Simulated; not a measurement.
The nuclear charge of neutral roentgenium is varied continuously with 111 electrons held in [Rn] 5f14 6d10 7s1 (a fixed model configuration). Calculated with a radial shooting solver on a logarithmic mesh with Libxc functionals: Dirac Kohn-Sham, PBEsol, spin-unpolarised, spherical densities, point nucleus. By the Hellmann-Feynman theorem dE/dZ = E(electron-nucleus)/Z, the electronic potential at the nucleus.

Z       E (hartree)  E(electron-nucleus)/Z (hartree)   HOMO  e(HOMO) (eV)  <r> HOMO (bohr)
110.75  -46045.6279                         -1157.84  6d5/2        -3.172            2.004
111     -46335.8820                         -1164.20  6d5/2        -5.446            1.943
111.25  -46627.7312                         -1170.60  6d5/2        -7.880            1.891
111.5   -46921.1898                         -1177.07  6d5/2       -10.456            1.845
111.75  -47216.2723                         -1183.60  6d5/2       -13.162            1.803
112     -47512.9941                         -1190.18  6d5/2       -15.989            1.765

The central difference of E at Z = 111 is -1164.206 hartree, to compare with the third column; the second derivative is -25.5 hartree.

Cost: 6 timed runs behind this needed 0.3 to 0.33 s of wall time each (median 0.3 s), on one thread (processor not recorded).
